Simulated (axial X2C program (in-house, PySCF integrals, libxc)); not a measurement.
CmSH⁺: a free-ion multiplet in an axial field

Calculated with an in-house all-electron X2C program for linear molecules (integrals from PySCF): two-component X2C with atomic mean-field Coulomb and Gaunt terms, basis Cm dyall-v3z, S dyall-v3z, H dyall-v3z (cores contracted in-house). Orbitals come from Hartree–Fock averaged over the configuration Cm f8 s0; CI then distributes these electrons over the f, s shells of Cm.

Cm–S–H held linear, bonds 2.504 and 1.340 Å (the second held).

Q: Which level do Hund's rules give for f8, how many Ω levels does it split into, and what is its Landé factor?

A: S = 3, L = 3, J = 6 (7F6). It gives Ω = 0 to 6, 7 levels. gJ = 3/2 + [S(S+1) − L(L+1)]/[2J(J+1)] = 1.500, so g∥ = 2gJΩ.

The computed levels compare thus:

| Ω | energy (cm⁻¹) | g∥ computed | 2gJΩ |
| --- | --- | --- | --- |
| 6 | 0 | 17.67 | 18.00 |
| 5 | 265 | 14.56 | 15.00 |
| 4 | 501 | 11.51 | 12.00 |
| 3 | 670 | 8.61 | 9.00 |
| 2 | 767 | 5.78 | 6.00 |
| 1 | 808 | 2.92 | 3.00 |
| 0 | 818 | 0.00 | 0.00 |

The 7 lowest levels are just these Ω; they span 818 cm⁻¹, the lowest has Ω = 6, and the next level lies at 3765 cm⁻¹. Departures of g∥ from 2gJΩ come from intermediate coupling and from mixing with the higher-lying level J − 1 of the term. The computed g∥ is the magnitude of 2⟨Lz + ge Sz⟩.

There is no dynamic correlation: spin–orbit spacings and, for f shells, spacings inside one term are the most reliable numbers, splittings between terms come out too wide, and energies between configurations are not reliable, so the lowest level need not be the ground state of the molecule. At most 4 roots were kept for each Ω > 0 (twice that for Ω = 0) within 2.2 eV of the lowest, so higher up levels can be missing between those listed; levels with Ω > 0 are doubly degenerate and listed once, Ω = 0 levels singly. States that fill the shells left empty in the average are placed too high. The molecule was held linear; bending was not examined. Hydrosulfides and their kin are strongly bent in nature, so this linear model does not describe the real molecule.

Run time: the run behind this (3 atoms in its input) took 5 s on one thread of Arm Neoverse V1. The host was shared with other jobs, which can slow a run.
